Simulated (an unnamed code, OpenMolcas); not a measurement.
## A small benchmark: atomisation enthalpy at 298 K

10 molecules with two or more fluorines; the atomisation enthalpy at 298 K in kJ/mol, computed less measured. Shapes, held fixed at every level: PBE0-D4/def2-TZVP. Flexible molecules stand in one conformer, not always the lowest. Thermal terms are harmonic and unscaled (PBE0-D4/def2-TZVP); the spin-orbit lowering of the free atoms is taken from their spectra. Programs: unnamed code, OpenMolcas 26.06. Measured values: Active Thermochemical Tables, NIST-JANAF tables.

Levels: A = HF/STO-3G; B = r2SCAN-D4/def2-TZVPP; C = B3LYP/6-31G* (Cartesian functions); D = MP2/def2-TZVPP.

| molecule | from tabulated heats | A | B | C | D |
| --- | --- | --- | --- | --- | --- |
| SF2 (sulfur difluoride) | 732 | -569 | -4 | -58 | -1 |
| BBrF2 (SMILES FB(F)Br) | 1661 | -329 | +23 | -5 | +54 |
| BF3 (boron trifluoride) | 1944 | -515 | +10 | +7 | +61 |
| CH2F2 (difluoromethane) | 1763 | -466 | +1 | -6 | +8 |
| CHBrF2 (bromodifluoromethane) | 1630 | -517 | +19 | -13 | +27 |
| CHClF2 (difluorochloromethane) | 1698 | -568 | +16 | -20 | +25 |
| CHF3 (trifluoromethane) | 1869 | -689 | +11 | +3 | +37 |
| C2H4F2 (1,1-difluoroethane) | 2965 | -529 | +11 | -2 | -6 |
| C2H4F2 (1,2-difluoroethane) | 2915 | -525 | +2 | -14 | -13 |
| Si(CH3)F3 (methyltrifluorosilane) | 3292 | -929 | +36 | -43 | +62 |

(1) Sum up the errors.

Results:

(1) 
```csv
level,kind,mean error,mean absolute error,worst case
HF/STO-3G,Hartree–Fock,-563.6,563.6,Si(CH3)F3
r2SCAN-D4/def2-TZVPP,meta-GGA,+12.5,13.3,Si(CH3)F3
B3LYP/6-31G* (Cartesian functions),global hybrid,-15.1,17.1,SF2
MP2/def2-TZVPP,perturbation theory,+25.4,29.4,Si(CH3)F3
```

On this set r2SCAN-D4/def2-TZVPP has the smallest mean absolute error and HF/STO-3G the largest. HF/STO-3G is too low in 10 of 10; r2SCAN-D4/def2-TZVPP is too high in 9 of 10; B3LYP/6-31G* (Cartesian functions) is too low in 8 of 10; MP2/def2-TZVPP is too high in 7 of 10. The heats of SF2 come from older tables and can be uncertain by 10 kJ/mol or more. Heats of the atoms come from ATcT where it has them, that of boron, 570 kJ/mol, from recent work. The levels differ in basis as well as in method. The tabulated values of BBrF2, Si(CH3)F3 are in doubt (older tables, estimates, or at odds with other calculations) and kept here. Over the 8 molecules whose values aren't doubted the mean absolute errors are A 547.2; B 9.2; C 15.4; D 22.2. Hartree–Fock lacks correlation and underbinds. Correlated wave functions converge slowly with the basis. Relativity is left out for Br. Outer-core shells of Br are correlated, in sets that cover them unevenly. The set is small.

Time and hardware: timed runs behind this, on various AMD EPYC, Arm Neoverse and Intel Xeon processors (where recorded). Among them: r2SCAN-D4/def2-TZVPP single point in the unnamed code (10 runs, 3 to 8 atoms), 0.75 to 4.1 s each on 2 to 4 threads; PBE0-D4/def2-TZVP vibrational analysis in the unnamed code (10 runs, 3 to 8 atoms), 2.9 to 87 s each on 2 to 4 threads. The times give a sense of scale. Some hosts were shared, so the times are rough. The unnamed code was a development build.
